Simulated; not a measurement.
Basis sets compared for Ru3(CO)12 D3h (Ru3C12O12). Total charge 0; singlet. Geometry PBE-D4/def2-SVP. The program on 2 threads of AMD EPYC 7R13 on a shared host and a share (18 GiB) of an NVIDIA H100 80GB HBM3; times are rough, and most runs start from earlier orbitals.

```
atom   x (Å)   y (Å)   z (Å)
 Ru1   0.403   1.429   0.751
  C2  -0.298   0.703   2.409
  O3  -0.675   0.409   3.464
  C4   2.037   1.885   1.610
  O5   3.023   2.186   2.139
  C6  -0.661   2.991   0.954
  O7  -1.291   3.954   1.090
  C8   1.083   2.081  -0.946
  O9   1.525   2.603  -1.880
Ru10  -1.503  -0.181  -0.692
 C11  -2.925   1.078  -0.760
 O12  -3.806   1.828  -0.813
 C13  -2.201  -1.696  -1.602
 O14  -2.648  -2.607  -2.162
 C15  -2.154  -0.866   1.004
 O16  -2.683  -1.288   1.943
 C17  -0.773   0.513  -2.352
 O18  -0.484   0.907  -3.401
Ru19   1.099  -1.248  -0.059
 C20   2.863  -1.295   0.648
 O21   3.941  -1.348   1.071
 C22   1.761  -0.527  -1.735
 O23   2.258  -0.218  -2.734
 C24   0.888  -2.963  -0.850
 O25   0.782  -4.014  -1.326
 C26   0.380  -1.905   1.621
 O27   0.059  -2.412   2.610
```

In the def2 sets Ru takes a core potential, while STO-3G treats all electrons; there is no spin–orbit coupling. Single mean-field runs in def2-SVP, def2-TZVP are fitted with def2-universal-jkfit.

STO-3G and 6-31G are all-electron sets without relativity, so their totals don't compare with the def2 sets.

Binding counts from free atoms (Ru quintet, C triplet, O triplet) in the same basis, without a counterpoise term.

| level | functions | energy (Eh) | HOMO (eV) | LUMO (eV) | binding per atom (eV) | wall time |
| --- | --- | --- | --- | --- | --- | --- |
| HF/STO-3G | 201 | -14528.2137 | -4.50 | 4.99 | – | 5 s |
| PBE-D4/def2-SVP | 429 | -1642.8355 | -6.25 | -3.39 | 6.52 | 11 s |
| PBE0-D4/def2-SVP | 429 | -1642.5396 | -7.10 | -2.72 | 6.05 | 8.5 s |

Problem. Estimate the rows for HF/def2-TZVP, PBE-D4/def2-TZVP (with forces), PBE0-D4/def2-TZVP (with forces).

Solution. 
```csv
level,functions,energy (Eh),HOMO (eV),LUMO (eV),binding per atom (eV),wall time
HF/def2-TZVP,864,-1635.8424,-8.38,0.93,3.41,11 s
PBE-D4/def2-TZVP (with forces),864,-1644.4811,-6.43,-3.55,6.41,15 s
PBE0-D4/def2-TZVP (with forces),864,-1644.1914,-7.22,-2.81,5.97,15 s
```
